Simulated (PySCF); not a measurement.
Cl$_{3}$NbO, charge -2, singlet, at a GFN2-xTB geometry of the parent state (such geometries of metal compounds can be far from the true shape) (the multiplicity is a formal guess) (core potentials on Nb) (in this run its highest filled SCF level lies above zero, so its values depend strongly on the basis, on diffuse functions most of all); PySCF with DF-B3LYP/def2-SVP.

The PySCF input:
```python
from pyscf import gto, scf, dft

mol = gto.M(
    atom='''
Nb    0.26374544   -0.31008028   -0.17162870
O     1.77939030   -0.64239807   -0.83029859
Cl    0.65892793    1.21837753    1.63717132
Cl   -0.76825073    1.60379965   -1.16911086
Cl   -1.36412926   -1.77203155    0.33659633
''',
    basis='def2-svp',
    ecp={'Nb': 'def2-svp'},
    charge=-2,
    verbose=3,
)

mf = dft.RKS(mol)
mf.xc = 'b3lyp'
mf = mf.density_fit(auxbasis='def2-universal-jkfit')
mf.kernel()
mf.analyze()
```

### Question
Write the output that PySCF gives for this input, abridged.

### Answer

```
converged SCF energy = -1512.51717087414
**** MO energy ****
MO #1   energy= -101.159913278683  occ= 2
MO #2   energy= -101.108795952532  occ= 2
MO #3   energy= -101.106938141687  occ= 2
MO #4   energy= -18.7666999229909  occ= 2
MO #5   energy= -9.11628524370846  occ= 2
MO #6   energy= -9.06318507779929  occ= 2
MO #7   energy= -9.06113785456015  occ= 2
MO #8   energy= -6.8795640340638   occ= 2
MO #9   energy= -6.8782530349186   occ= 2
MO #10  energy= -6.87770011005332  occ= 2
MO #11  energy= -6.82763799598832  occ= 2
MO #12  energy= -6.8256788474025   occ= 2
MO #13  energy= -6.82534460814239  occ= 2
MO #14  energy= -6.8238970215599   occ= 2
MO #15  energy= -6.82322516307072  occ= 2
MO #16  energy= -6.82189604757056  occ= 2
MO #17  energy= -1.99219882092542  occ= 2
MO #18  energy= -1.09283937543494  occ= 2
MO #19  energy= -1.05199495185485  occ= 2
MO #20  energy= -1.03761512630157  occ= 2
MO #21  energy= -0.508187872747314 occ= 2
MO #22  energy= -0.469623678911297 occ= 2
MO #23  energy= -0.422999498912557 occ= 2
MO #24  energy= -0.413004805076639 occ= 2
MO #25  energy= -0.0556006560929787 occ= 2
MO #26  energy= -0.0313274006891632 occ= 2
MO #27  energy= -0.0190083493721275 occ= 2
MO #28  energy= -0.01458825671404  occ= 2
MO #29  energy= -0.00116546489249389 occ= 2
MO #30  energy= 0.00671217077957474 occ= 2
MO #31  energy= 0.0190938500970365 occ= 2
MO #32  energy= 0.0202644102043683 occ= 2
MO #33  energy= 0.0278339725764282 occ= 2
MO #34  energy= 0.0432142015493461 occ= 2
MO #35  energy= 0.0533243236055025 occ= 2
MO #36  energy= 0.0708642268966237 occ= 2
MO #37  energy= 0.225791922326458  occ= 2
MO #38  energy= 0.287181298252067  occ= 0
MO #39  energy= 0.301905441167909  occ= 0
MO #40  energy= 0.330826684575427  occ= 0
MO #41  energy= 0.33414380970421   occ= 0
MO #42  energy= 0.335986455856964  occ= 0
MO #43  energy= 0.36444405046203   occ= 0
MO #44  energy= 0.367896048337113  occ= 0
MO #45  energy= 0.378801756988877  occ= 0

WARN: System has nonzero charge -2; the dipole moment is origin-dependent.
Location of origin: [0. 0. 0.]

Dipole moment(X, Y, Z, Debye): -1.68676, -0.21478,  0.79901
```
